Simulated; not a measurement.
Reactions of `O=C[SiH2][SnH2][OH]`.

Program: an electronic-structure code. Geometries: PBE0-D4/def2-TZVP. ΔE: electronic, gas phase. CCSD(T)/CBS adds triple-zeta CCSD(T) − MP2 to the extrapolated MP2 energy (def2 sets, frozen cores). This one scheme is used for every species. Functionals use def2-TZVPP. B3LYP here is the variant with VWN-RPA as its local correlation; programs differ in this. Elements past krypton have def2 core potentials. For Br, Ga, Ge, Sn outer-core shells are correlated without core-valence functions, which leaves a few kJ/mol of doubt a bond. Scalar relativity is left out up to krypton. Each species was taken in one conformer, which may not be the lowest.

```tsv
reaction	HF/CBS(def2) (eV)	CCSD/CBS(def2) (eV)	ωB97M-V (eV)	B3LYP-D4 (eV)
`O=C[SiH2][SnH2][OH]` + `CBr` → `C[SiH2]C=O` + `[OH][SnH2][Br]`	-1.71	-1.51	-1.49	-1.42
`O=C[SiH2][SnH2][OH]` + `[F][Ga]([Cl])[GeH3]` → `[OH][SnH2][SiH2]Cl` + `O=[CH][Ga]([F])[GeH3]`	0.55	0.51	0.52	0.50
`O=C[SiH2][SnH2][OH]` → `O=[CH][SnH2][OH]` + `[SiH2]`	2.58	2.80	2.78	2.80
`O=C[SiH2][SnH2][OH]` → `O=C[SiH](O)[SnH3]`	-0.68	-0.58	-0.61	-0.60
`O=C[SiH2][SnH2][OH]` + HCl → `[OH][SnH2][SiH2]Cl` + `C=O`	-1.22	-1.04	-1.00	-0.99
`O=C[SiH2][SnH2][OH]` + `OF` → `[OH][SnH2][OH]` + `O=C[SiH2]F`	-6.26	-5.84	-5.57	-5.47
```

Problem. Give the CCSD(T)/CBS values in the same order. (Estimate.)

Solution. The calculation gave: -1.47, 0.53, 2.85, -0.54, -1.00, -5.73 eV.

Largest T1 diagnostic: 0.016, for `O=[CH][SnH2][OH]`.

Wall-clock times of runs on species here (2 to 11 atoms): PBE0-D4/def2-TZVPP single point (15 runs), 0.2 to 4.9 s each; B97M-V/def2-TZVPP single point (13 runs), 0.65 to 13 s each; PBE0-D4/def2-TZVP relaxation (15 runs), 0.65 s to 1.8 min each; CCSD(T)/def2-TZVPP single point (15 runs), 0.25 s to 6.2 min each. They ran on 2 to 4 threads of various AMD EPYC and Arm Neoverse processors (where recorded). Some hosts were shared, and the program was a development build.
